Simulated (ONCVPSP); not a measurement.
Building the ONCV potential for aluminium (Al) (PBE, scalar-relativistic).

Al, optimised norm-conserving Vanderbilt (ONCV), made with ONCVPSP 4.0.1 (PBE, scalar-relativistic). Core [Ne], reference 3s1 (charge +2). Waves: 3s: rc 1.35 bohr, ncon 5, nbas 9, qcut 4.3 1/bohr, 2 projectors, debl 0.9 Ha; p scattering state at 0.32 Ha: rc 1.20 bohr, ncon 4, nbas 8, qcut 6.3 1/bohr, local. Local part: the p channel. Core correction: none.

All-electron outer shells of the reference configuration (PBE, scalar-relativistic, ld1.x):

```json
{"shell": "2p", "level (eV)": "-90.26", "outermost node (bohr)": "–", "outermost maximum (bohr)": "0.43"}
{"shell": "3s", "level (eV)": "-23.75", "outermost node (bohr)": "0.79", "outermost maximum (bohr)": "1.91"}
```

Is a potential produced?

No. ONCVPSP 4.0.1 stopped with "optimize: ERROR ps0norm > uunorm, code will stop": the continuity conditions at rc already need more norm inside rc than the all-electron wave has, so norm conservation cannot be met. It happened in the s channel.

The ONCVPSP run behind this lasted 0.23 s of wall time on one thread (processor not recorded).
